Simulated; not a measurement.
The same group exchange along the group O, S, Se, Te.

Calculated with an electronic-structure code (gas phase, PBE0-D4/def2-TZVP geometries, no zero-point term in ΔE). CCSD(T)/CBS is the MP2 limit (def2-TZVPP, def2-QZVPP) plus CCSD(T) − MP2 in def2-TZVPP, frozen cores. This one scheme is used for every species. For Se outer-core shells are correlated without core-valence functions, which leaves a few kJ/mol of doubt a bond. Scalar relativity is left out up to krypton. One conformer a species, not always the lowest.

Question: Order these by ΔE at CCSD(T)/CBS, lowest first. (An estimate is asked.)
A. `[SiH3][SiH2][SeH]` + `BC=C` → `BC(=C)[SiH2][SiH3]` + H₂Se
B. `[SiH3][SiH2]S` + `BC=C` → `BC(=C)[SiH2][SiH3]` + H₂S
C. `O[SiH2][SiH3]` + `BC=C` → `BC(=C)[SiH2][SiH3]` + H₂O

Answer: B (+0.58 eV), A (+0.67 eV), C (+0.77 eV).

Largest T1 diagnostic: 0.013, for `BC(=C)[SiH2][SiH3]`.

Wall-clock times of runs on species here: PBE0-D4/def2-TZVP vibrational analysis (7 runs), 0.8 s to 3 min each. They ran on 2 threads of AMD EPYC 7R13 or Arm Neoverse V1 (where recorded). Some shared hosts; development build.
